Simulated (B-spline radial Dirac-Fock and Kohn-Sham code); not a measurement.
# Binding energies of Ac in different valence configurations

These are calculated numbers from a B-spline atomic structure program; the model is Dirac-Fock (average of configuration) total-energy differences with a finite nucleus, the Breit interaction including its frequency dependence, and self-energy and vacuum-polarisation corrections. The model has no electron correlation.

Reference: the tabulated ground configuration [Rn] 6d1 7s2, with 4s 1283.4 eV, 4p1/2 1128.4 eV, 4p3/2 937.2 eV, 4d5/2 652.6 eV, 5p1/2 225.5 eV, 5d3/2 91.63 eV, Kα1 90881.4 eV, Kβ1 102829.1 eV, Lα1 12649.1 eV, Lβ2 15224.9 eV.

Shifts from the reference in eV.

```
   configuration  average energy     4s  4p1/2  4p3/2  4d5/2  5p1/2  5d3/2    Kα1    Kβ1    Lα1    Lβ2
    [Rn] 7s2 7p1           +0.82  +2.73  +2.72  +2.72  +2.70  +2.66  +2.63  -0.09  -0.09  +0.01  +0.04
    [Rn] 6d2 7s1           +1.45  -1.43  -1.40  -1.40  -1.39  -1.36  -1.35  +0.07  +0.06  -0.01  -0.03
[Rn] 5f1 6d1 7s1           +4.08  -3.59  -3.56  -3.54  -3.52  -3.36  -2.80  +0.35  +0.70  +0.31  +0.29
        [Rn] 6d3           +3.44  -2.57  -2.53  -2.53  -2.50  -2.46  -2.45  +0.15  +0.14  -0.01  -0.06
    [Rn] 5f2 6d1          +10.34  -5.72  -5.67  -5.65  -5.62  -5.43  -4.50  +0.61  +1.21  +0.53  +0.53
    [Rn] 5f1 7s2           +3.42  -3.39  -3.37  -3.36  -3.35  -3.21  -2.63  +0.30  +0.66  +0.32  +0.32
[Rn] 6d1 7s1 7p1           +1.91  +1.17  +1.19  +1.19  +1.19  +1.19  +1.18  -0.01  -0.01   0.00   0.00
```
